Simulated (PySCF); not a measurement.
¹⁹F chemical shifts

- GIAO PBE0/pcSseg-1 shieldings
- geometry from GFN2-xTB
- program: PySCF 2.14
- non-relativistic, equivalent nuclei averaged, single conformer, no solvent model

Shieldings were converted by a linear fit to measured shifts: ¹⁹F (scatter 6.0 ppm rms, 7.0 ppm with the 5 outliers that the fit left out vs CFCl3, solution or neat liquid, with a term for F on sp3 carbon). A few per cent of atoms miss by over 2 rms, more outside the fitted compound classes.

**Question.** Give the ¹⁹F shifts of `CC[C@@H]1C[C@H](C#N)[C@@H](F)[SiH2]1`, `O=[P@]1(C(F)=C(F)F)C=CCC1`, `CC#C[P@](C)(=O)C(F)=C(F)F`.

**Answer.** 
```tsv
compound	environment	δ (ppm)
CC[C@@H]1C[C@H](C#N)[C@@H](F)[SiH2]1	fluorine on an sp3 carbon	-211.1
[O:1]=[P@:2]1([C:3]([F:4])=[C:5]([F:6])[F:7])[CH:8]=[CH:9][CH2:10][CH2:11]1	F6: vinylic fluorine	-88.8
[O:1]=[P@:2]1([C:3]([F:4])=[C:5]([F:6])[F:7])[CH:8]=[CH:9][CH2:10][CH2:11]1	F7: vinylic fluorine	-112.3
[O:1]=[P@:2]1([C:3]([F:4])=[C:5]([F:6])[F:7])[CH:8]=[CH:9][CH2:10][CH2:11]1	F4: vinylic fluorine	-197.9
[CH3:1][C:2]#[C:3][P@:4]([CH3:5])(=[O:6])[C:7]([F:8])=[C:9]([F:10])[F:11]	F10: vinylic fluorine	-86.1
[CH3:1][C:2]#[C:3][P@:4]([CH3:5])(=[O:6])[C:7]([F:8])=[C:9]([F:10])[F:11]	F11: vinylic fluorine	-104.5
[CH3:1][C:2]#[C:3][P@:4]([CH3:5])(=[O:6])[C:7]([F:8])=[C:9]([F:10])[F:11]	F8: vinylic fluorine	-198.8
```

**Question.** Order these by ¹⁹F shift, lowest first.
A. Cc1oc(F)cp1
B. O=[P@H]1C=C[C@H](C(F)(F)F)C=C1
C. C#CC#CCCF
D. Cc1ocpc1F

**Answer.** C (-210.1 ppm, fluorine on an sp3 carbon), D (-165.1 ppm, aryl fluorine), A (-95.8 ppm, aryl fluorine), B (-69.0 ppm, fluorine of a CF3 group).

Time and hardware: 7 timed runs behind this (PBE0/pcSseg-1 NMR shielding; inputs of 11 to 22 atoms) took 12 s to 2.2 min of wall time each (median 44 s), on one thread of various AMD EPYC and Arm Neoverse processors (where recorded). Some hosts were shared, so the times are rough.
